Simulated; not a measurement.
One start relaxed at several levels (unnamed code in def2-TZVP with def2 ECPs; the program runs unrestricted): RuO, multiplicity 7.

```xyz
2

Ru     0.0131    -0.0063    -0.9845
O     -0.0131     0.0063     0.9845
```
Charge 0, spin multiplicity 7.

Bonds are judged by distance (1.2 times the sum of covalent radii, 1.32 for bridging hydrogen, 1.5 where pieces are held stiffly; atoms across a flat four-ring of two O, N, S or halogen bridges, and doubly bridged s-block atoms, are not joined).

The multiplicity alone is fixed; the levels may sit in different spatial states. CCSD(T) was run as well and is left out as doubtful (T1 = 0.075).

```
level         first stationary point  lowering from it (kcal/mol)  final structure  point group  O–Ru bonds (Å)  lowest mode (cm⁻¹)  rough cost (core-s, shared machine)
------------  ----------------------  ---------------------------  ---------------  -----------  --------------  ------------------  -----------------------------------
PBE                          minimum                          0.0       same bonds          C∞v           1.826                 727                                   30
r2SCAN                       minimum                          0.0       same bonds          C∞v           1.810                 764                                   30
B3LYP (VWN5)                 minimum                          0.0       same bonds          C∞v           1.825                 731                                   20
PBE0                         minimum                          0.0       same bonds          C∞v           1.800                 773                                   30
```

Spin–orbit coupling is left out, which matters for heavy atoms.
PBE: At this level the state lies 47.6 kcal/mol above the end found at multiplicity 5.
PBE: At the end point <S²> = 12.00.
r2SCAN: At this level the state lies 40.0 kcal/mol above the end found at multiplicity 5.
r2SCAN: At the end point <S²> = 12.01.
B3LYP (VWN5): At this level the state lies 46.2 kcal/mol above the end found at multiplicity 5.
B3LYP (VWN5), PBE0: At the end point <S²> = 12.02.
PBE0: At this level the state lies 42.7 kcal/mol above the end found at multiplicity 5.
